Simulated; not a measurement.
Born–Oppenheimer molecular dynamics of CH7Cl2NSi (12 atoms, charge 0, multiplicity 1). It starts from a rough guess of a transition structure, not a stationary point.

The calculation used UKS B3LYP/STO-3G.

```json
{
  "ensemble": "NVE (velocity Verlet)",
  "time step": "0.5 fs",
  "steps asked": "150",
  "starting velocities drawn for": "300 K",
  "seed": "478028"
}
```

First frame:

```xyz
12
Properties=species:S:1:pos:R:3
Si -0.399 0.871 1.115
N -0.058 0.014 -0.797
C 0.263 -1.398 -0.865
Cl 0.924 0.321 2.542
Cl -1.319 2.672 1.207
H -1.525 -0.021 1.419
H 0.857 0.990 -0.649
H 0.994 1.614 0.101
H -0.807 0.225 -1.448
H 0.541 -1.686 -1.880
H -0.575 -2.021 -0.543
H 1.105 -1.582 -0.202
```

Question: What does the run give?

Answer: All steps were run.

- steps done: 150
- time covered: 75 fs
- mean temperature over the second half: 1333 K
- spread of the potential energy over the second half: 15.6 meV per atom
- mean potential energy of the second half above the start: -111.4 meV per atom

The conserved energy stayed within 0.49 meV per atom of its start (net change -0.23 meV per atom), so the integration is sound. The system heated up, since it started high on the potential surface and ran downhill. A run of 0.075 ps of so small a system gives no equilibrium averages. The orbitals stay closed-shell, which can raise the energy where a bond breaks towards radicals; this wasn't checked here. Limits of this set-up: minimal basis.

Question: What happens to the structure?

Answer: The step under study would form Si1–H8, N2–H7 and break Si1–N2, H7–H8. These pairs go: Si1–H8 1.88 → 1.43 Å, N2–H7 1.35 → 1.12 Å, Si1–N2 2.12 → 3.21 Å, H7–H8 0.99 → 3.62 Å. In the last frame they stand as after the step (other bonds may differ from the relaxed reactants and products). It ends as CH5N + Cl2H2Si. Pairs count as bonded within 1.25 times the sum of covalent radii (0.12 Å more for H–H). This is one draw of velocities; another would differ in detail.

Question: How do temperature and energy run in time?

Answer: 
```csv
time (fs),T (K),potential energy less start (eV),conserved less start (meV/atom)
0.0,300,0.000,0.00
6.0,476,-0.227,0.02
12.0,642,-0.444,-0.10
18.0,445,-0.188,-0.09
24.0,402,-0.132,0.03
30.0,1249,-1.230,-0.28
36.0,1353,-1.362,-0.09
42.0,1478,-1.524,-0.12
48.0,1317,-1.317,-0.22
54.0,1335,-1.338,-0.01
60.0,1233,-1.206,0.04
66.0,1232,-1.207,-0.19
72.0,1140,-1.086,0.01
```

The run took 3.9 min on 1 thread of AMD EPYC 9R45 96-Core Processor (Zen 5), with other jobs on the host, peak memory 0.19 GiB.
